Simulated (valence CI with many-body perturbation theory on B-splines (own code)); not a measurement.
A CI+MBPT run for At LXXII

Computed by valence CI with perturbative core correlation (CI+MBPT): four valence electrons over a frozen Dirac-Fock core [Ne], radial functions for each j: 6 s, 6 p, 5 d, 3 f, 1 g, with the one-electron correlation potential Σ1 (screened to all orders), the two-electron term Σ2, the three-electron term Σ3, Breit, model QED; selected single and double excitations, second order for the rest, scaled by the run's own slope (own B-spline code, finite nucleus).

Command, and the settings that its task file holds:

```sh
python run_cv.py task.json out
```

```
atom At  Z=85  mass_number=210  rms_radius_fm=5.5391
core [Ne]
valence 3s2 3p2
avg = 1
basis = S
breit = 1
cap = 10000
capref = 1200
cscale = 1
de = 0.0
dress = 0
eps = 2e-08
extrap = 1
h = 0.27
hh = 1
l2 = 3
lcore = 6
maxit = 2
n2 = 5
natural = 1
nlev = 20
nno = [3, 3, 3, 2, 1]
nroot = 26
nsp = [3, 3, 2, 1, 0]
pt2 = 1
qed = 1
rpa = 1
s1 = 1
s2 = 1
s3 = 1
screen = 1
tol = 2e-05
whole = 1
```

It took 11 s on 1 thread of Arm Neoverse V1, with other jobs on the host.

Log. The first blocks belong to the next ion, which gives the ionisation energy. Fields: 2J, parity (1 odd), roots, reference size, generating configurations, candidates as configurations/state functions, variational space P, stored matrix elements, Davidson steps; e2 is the range of second-order energies in hartree. The first line gives the box (bohr), its intervals, the orbitals and the steps of their self-consistent field. Window is the range of levels sought, series limit the energy at which the first omitted orbital would enter, core excitation an estimate of the first excitation out of the core, left out the lowest levels not solved, and shifts from estimates the range by which levels moved from their first estimate, all in cm⁻¹.

```
rmax 1.2 intervals 53 orbitals 36 references ['3s2 3p2', '3s2 3p 3d', '3s 3p3', '3s2 3d2', '3s 3p2 3d'] scf 2 t 0.6
2J=1 par=1 roots 2 ref 37 generators 3 cand 894/1308 P 614/900 nnz 0 it 0
2J=1 par=1 roots 2 ref 37 generators 7 cand 536/811 P 715/1061 nnz 0 it 0
   second order: generators 8 cand 435/650 e2 -0.00000 -0.00000
reference levels 484, estimated 103, window 13297733 1/cm; series limit 51108474, core excitation 89109556
2J=0 par=0 roots 3 ref 24 generators 6 cand 1165/1757 P 1893/3002 nnz 8e+05 it 2
2J=0 par=0 roots 3 ref 24 generators 10 cand 1287/2104 P 2035/3230 nnz 9.2e+05 it 2
   second order: generators 14 cand 1391/2487 e2 -0.00001 -0.00000
2J=2 par=0 roots 3 ref 41 generators 5 cand 2285/9043 P 1122/3551 nnz 1.5e+06 it 2
2J=2 par=0 roots 3 ref 41 generators 9 cand 2515/10429 P 1900/6597 nnz 4.9e+06 it 2
   second order: generators 13 cand 1998/8369 e2 -0.00002 -0.00001
2J=4 par=0 roots 5 ref 62 generators 9 cand 2786/13980 P 1197/3585 nnz 1.4e+06 it 2
2J=4 par=0 roots 5 ref 62 generators 18 cand 2946/16928 P 2477/10000 nnz 9.4e+06 it 2
   second order: generators 22 cand 1666/10513 e2 -0.00003 -0.00001
2J=4 par=1 roots 7 ref 65 generators 13 cand 3306/17835 P 1112/3590 nnz 1.5e+06 it 2
2J=4 par=1 roots 7 ref 65 generators 19 cand 2981/16810 P 2448/9995 nnz 9.2e+06 it 2
   second order: generators 21 cand 1645/10405 e2 -0.00003 -0.00001
2J=2 par=1 roots 6 ref 53 generators 12 cand 3004/12553 P 1300/3571 nnz 1.3e+06 it 2
2J=2 par=1 roots 6 ref 53 generators 18 cand 2656/11533 P 2566/8564 nnz 6.4e+06 it 2
   second order: generators 20 cand 1872/9228 e2 -0.00002 -0.00000
2J=6 par=1 roots 4 ref 57 generators 7 cand 2680/15824 P 1103/3576 nnz 1.4e+06 it 2
2J=6 par=1 roots 4 ref 57 generators 16 cand 2879/17254 P 2312/9611 nnz 8.7e+06 it 2
   second order: generators 18 cand 1670/11219 e2 -0.00002 -0.00001
2J=6 par=0 roots 2 ref 44 generators 5 cand 2757/15795 P 922/3549 nnz 1.6e+06 it 2
2J=6 par=0 roots 2 ref 44 generators 9 cand 2763/15615 P 1981/8968 nnz 8.3e+06 it 2
   second order: generators 11 cand 1965/11762 e2 -0.00003 -0.00002
2J=0 par=1 roots 3 ref 20 generators 7 cand 1761/3050 P 1836/2907 nnz 7.9e+05 it 2
2J=0 par=1 roots 3 ref 20 generators 11 cand 1522/2663 P 2055/3260 nnz 9.3e+05 it 2
   second order: generators 15 cand 1303/2310 e2 -0.00001 -0.00000
2J=8 par=1 roots 1 ref 38 generators 3 cand 1927/10328 P 946/3548 nnz 1.6e+06 it 2
2J=8 par=1 roots 1 ref 38 generators 5 cand 2160/11526 P 1251/4982 nnz 3.1e+06 it 2
   second order: generators 8 cand 2337/12532 e2 -0.00002 -0.00002
left out: unestimated 19353402, estimated 14961351, shifts from estimates -0 to 69
operators 0.5
```

The Davidson iterations stopped at their limit. The settings are bad on purpose, so the numbers may not be properties of the ion.

No measured spectrum was set against this ion. As an estimate, large intervals hold to a few tenths of a per cent, small ones and those within an open d or f shell to about a per cent.

```
Valence energy                            : -1420.766 hartree
Ionisation energy                         : 9329.1 eV (NIST: 9330 ± 60 eV (theoretical))
Reference configurations for the orbitals : 3s2 3p2, 3s2 3p 3d, 3s 3p3, 3s2 3d2, 3s 3p2 3d
Radial orbitals                           : 36
Box radius                                : 1.171 bohr
Largest variational space                 : 10000
Lowest levels                             : (3s^2 3p1/2^2) J=0 0.00, (3s^2 3p1/2 3p3/2) J=1 5565.1, (3s^2 3p1/2 3p3/2) J=2 5651.7, (3s 3p1/2^2 3p3/2) J=2 7284.8, (3s 3p1/2^2 3p3/2) J=1 7530.8, (3s^2 3p1/2 3d3/2) J=2 7681.3, (3s^2 3p1/2 3d3/2) J=1 8134.5, (3s^2 3p1/2 3d5/2) J=2 9120.0, (3s^2 3p1/2 3d5/2) J=3 9137.8, (3s 3p1/2^2 3d3/2) J=1 9444.2, (3s 3p1/2^2 3d3/2) J=2 9517.6, (3s 3p1/2^2 3d5/2) J=3 10837, (3s 3p1/2^2 3d5/2) J=2 10973, (3s^2 3p3/2^2) J=2 11289 × 10³ cm⁻¹
```

Levels are named by their leading jj configuration (3d3/2^4 stands for four electrons in 3d with j = 3/2), which in mixed levels can hold well under half, so a name can repeat and another be missing.
